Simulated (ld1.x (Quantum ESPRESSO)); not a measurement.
## How hard is this tantalum (Ta) TM potential?

* Element: tantalum
* Generator: ld1.x (Quantum ESPRESSO) 7.5
* Type: norm-conserving Troullier–Martins (Kleinman–Bylander form)
* Functional: PBEsol
* Relativity: scalar-relativistic
* Frozen core: [Kr] 4d10 4f14
* Valence charge: 13
* Reference configuration: 5s2 5p6 5d3 6s2 6p0
* Partial waves: 5s (bound): rc 1.80 bohr; 5p (bound): rc 1.55 bohr; 5d (bound): rc 2.80 bohr
* Local potential: all-electron potential smoothed inside 2.70 bohr (lloc = -1)
* Core correction: none

Occupied shells without a wave of their own: 6s. They enter only through the test configuration that unscreens the potential.

The pseudo-atom Hamiltonian at the reference potential is diagonalised in spherical Bessel functions j_l(qr) that vanish at 20 bohr, with q² up to the cutoff. All-electron valence levels (Ry): 5s -5.3677, 6s -0.4021, 5p -2.8970, 6p -0.1002, 5d -0.2661.

Task: How do the lowest levels (Ry) of each channel move with the cutoff, and are there ghosts?

Result:

| cutoff (Ry) | s #1 | s #2 | s #3 | p #1 | p #2 | p #3 | d #1 | f #1 | f #2 | Σ f·Δε (mRy) |
| --- | --- | --- | --- | --- | --- | --- | --- | --- | --- | --- |
| 8 | -5.2684 | -0.3716 | 0.0057 | -2.3773 | -0.0669 | 0.0563 | -0.0784 | 0.1076 | 0.2268 | 3899.0 |
| 12 | -5.2798 | -0.3797 | 0.0048 | -2.7634 | -0.0857 | 0.0515 | -0.1930 | 0.1076 | 0.2268 | 1199.4 |
| 18 | -5.3223 | -0.3800 | 0.0047 | -2.8504 | -0.0901 | 0.0505 | -0.2586 | 0.1076 | 0.2268 | 394.9 |
| 25 | -5.3552 | -0.3804 | 0.0047 | -2.8561 | -0.0903 | 0.0505 | -0.2658 | 0.1076 | 0.2268 | 272.5 |
| 35 | -5.3640 | -0.3806 | 0.0047 | -2.8831 | -0.0910 | 0.0503 | -0.2661 | 0.1076 | 0.2268 | 91.3 |
| 40 | -5.3643 | -0.3806 | 0.0047 | -2.8895 | -0.0911 | 0.0503 | -0.2662 | 0.1076 | 0.2268 | 52.3 |
| 50 | -5.3665 | -0.3806 | 0.0047 | -2.8953 | -0.0913 | 0.0503 | -0.2662 | 0.1076 | 0.2268 | 12.7 |
| 60 | -5.3675 | -0.3806 | 0.0047 | -2.8956 | -0.0913 | 0.0503 | -0.2662 | 0.1076 | 0.2268 | 9.3 |
| 80 | -5.3676 | -0.3806 | 0.0047 | -2.8966 | -0.0913 | 0.0503 | -0.2662 | 0.1076 | 0.2268 | 3.1 |
| 100 | -5.3677 | -0.3806 | 0.0047 | -2.8970 | -0.0913 | 0.0503 | -0.2662 | 0.1076 | 0.2268 | 0.3 |
| 120 | -5.3677 | -0.3806 | 0.0047 | -2.8970 | -0.0913 | 0.0503 | -0.2662 | 0.1076 | 0.2268 | 0.2 |
| 400 | -5.3677 | -0.3806 | 0.0047 | -2.8971 | -0.0913 | 0.0503 | -0.2662 | 0.1076 | 0.2268 | 0.0 |

Result: no extra level below or beside the all-electron valence levels (s, p, d, f tested); 10 mRy is reached at 60 Ry and 1 mRy at 100 Ry.

The potential misses its own reference levels by up to 0.3 eV. Its largest configuration-test error is +1018 meV.

Cost: the calculation behind this took 5.2 s of wall time on one thread (processor not recorded).
